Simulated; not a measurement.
Values are calculated unless marked as measured or tabulated.
Fm73+, configuration [Ar] 3d9 (the NIST ground configuration). Level of theory: scalar-relativistic Kohn-Sham, SCAN, spin-polarised, spherical densities, finite nucleus; open shells are filled with parallel spins first (spin-orbit coupling, left out, can overturn this in heavy ions); meta-GGA in the generalised Kohn-Sham scheme; Fermi nuclear charge, rms radius 5.89 fm (estimated from 0.836 A^(1/3) + 0.57 fm) (a radial shooting solver on a logarithmic mesh with Libxc functionals).

Unscreened Slater integrals over Kohn-Sham orbitals (hartree). They are taken over the spin-up orbitals.

integral    value
F0(3d,3d)  7.5543
F2(3d,3d)  3.8897
F4(3d,3d)  2.5127
F0(3d,3p)  7.0806
F2(3d,3p)  3.4033
G1(3d,3p)  3.6829
G3(3d,3p)  2.4523
F0(3d,3s)  7.2331
G2(3d,3s)  3.0908
F0(3p,3p)  6.8176
F2(3p,3p)  3.3883
F0(3p,3s)  6.9301
G1(3p,3s)  4.5175
F0(3s,3s)  7.0644

Derived for the open shells (J is the average intra-shell exchange parameter used in DFT+U). 3d: Racah B = F2/49 - 5 F4/441 = 0.05089 hartree, C = 35 F4/441 = 0.1994 hartree, C/B = 3.92, F4/F2 = 0.646, J = (F2 + F4)/14 = 0.4573 hartree.

The run behind this needed 0.14 s of wall time on one thread (processor not recorded).
